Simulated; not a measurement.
`OC[SiH]1CO1` + H₂ → `C[SiH]1CO1` + H₂O  (hydrogenolysis of a C–O bond)

Computed with an electronic-structure code on PBE0-D4/def2-TZVP structures; ΔE is electronic, products minus reactants. CCSD(T)/CBS is the MP2 limit (def2-TZVPP, def2-QZVPP) plus CCSD(T) − MP2 in def2-TZVPP, frozen cores. This one scheme is used for every species. DFT in def2-TZVPP. Each species was taken in one conformer, which may not be the lowest.

Problem. Is it downhill or uphill in electronic energy at CCSD(T)/CBS, and by how much? (Best estimate.)

Solution. The calculation gave: Downhill: ΔE = -146.2 kJ/mol.

Problem. What do these levels give: LDA (SPW92), BLYP-D4, CAM-B3LYP-D4, r2SCANh, CCSD(T)/def2-TZVPP, HF/def2-QZVPP? (Best estimate.)

Solution. The program gave: LDA (SPW92) -132.4, BLYP-D4 -127.9, CAM-B3LYP-D4 -138.9, r2SCANh -141.6, CCSD(T)/def2-TZVPP -143.0, HF/def2-QZVPP -153.3 kJ/mol.

Largest T1 diagnostic among the species: 0.013.

Leaving LDA and LC-ωPBE aside and taking each functional with its dispersion term where it has one, the values, not all of them listed here, spread over 19.7 kJ/mol, from PBE-QIDH to BLYP-D4. From r2SCAN to r2SCAN0 (25 % exact exchange), in def2-TZVPP and without D4, ΔE moves by −6.6 kJ/mol.

Wall times of runs on species here (2 to 11 atoms): CCSD(T)/def2-QZVPP single point (2 runs), 0.15 to 1.4 s each on 2 threads; PBE0-D4/def2-TZVP vibrational analysis (4 runs), 0.15 s to 2.4 min each on 2 to 4 threads. They ran on Arm Neoverse V1 or Arm Neoverse V2 (where recorded). Some hosts were shared, so the times are rough. The program was a development build.
